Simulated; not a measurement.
As III, configuration [Ar] 3d10 4s2 4p1.

All-electron calculation, scalar-relativistic Kohn-Sham, PBE, spin-polarised, spherical densities, finite nucleus; open shells are filled with parallel spins first; Fermi nuclear charge, rms radius 4.0968 fm. Program: a radial shooting solver on a logarithmic mesh with Libxc functionals.

Energy parts (eV):
| part | energy |
|---|---|
| total | -61492.500 |
| kinetic | 62677.439 |
| electron-nucleus | -147571.169 |
| Hartree | 25661.351 |
| exchange-correlation | -2260.121 |

Orbitals (lengths in bohr, moments of r in powers of bohr; r(90%) holds 90 % of the orbital's charge):
| orbital | occ. | eigenvalue (eV) | r(90%) | <r^4> | <r> | <r^2> |
|---|---|---|---|---|---|---|
| 1s up | 1 | -11741.05 | 0.0813 | 0.00001999 | 0.04550 | 0.002786 |
| 1s down | 1 | -11740.99 | 0.0813 | 0.00001999 | 0.04550 | 0.002786 |
| 2s up | 1 | -1508.171 | 0.314 | 0.004070 | 0.2028 | 0.04848 |
| 2s down | 1 | -1508.150 | 0.314 | 0.004070 | 0.2027 | 0.04848 |
| 2p up | 3 | -1325.125 | 0.289 | 0.002972 | 0.1772 | 0.03846 |
| 2p down | 3 | -1325.079 | 0.289 | 0.002972 | 0.1772 | 0.03846 |
| 3s up | 1 | -211.6576 | 0.893 | 0.2731 | 0.5982 | 0.4124 |
| 3s down | 1 | -211.5867 | 0.893 | 0.2726 | 0.5981 | 0.4122 |
| 3p up | 3 | -155.0342 | 0.946 | 0.3450 | 0.6171 | 0.4475 |
| 3p down | 3 | -154.9506 | 0.946 | 0.3436 | 0.6168 | 0.4470 |
| 3d up | 5 | -61.9674 | 1.13 | 0.7713 | 0.6764 | 0.5772 |
| 3d down | 5 | -61.8300 | 1.13 | 0.7518 | 0.6740 | 0.5722 |
| 4s up | 1 | -33.9631 | 2.66 | 21.41 | 1.809 | 3.717 |
| 4s down | 1 | -32.8125 | 2.67 | 21.46 | 1.805 | 3.708 |
| 4p up | 1 | -23.1957 | 3.19 | 43.82 | 2.139 | 5.235 |
| 4p down | 0 | -22.0100 | 3.22 | 45.30 | 2.150 | 5.300 |

The highest occupied level is 4p up at -23.196 eV. Summed over all electrons, <r^2> = 22.25 bohr^2, which gives a Langevin (diamagnetic) susceptibility term of -17.6 x 10^-6 cm^3/mol.

Time and hardware: the run behind this took 0.29 s (wall time) on one thread (processor not recorded).
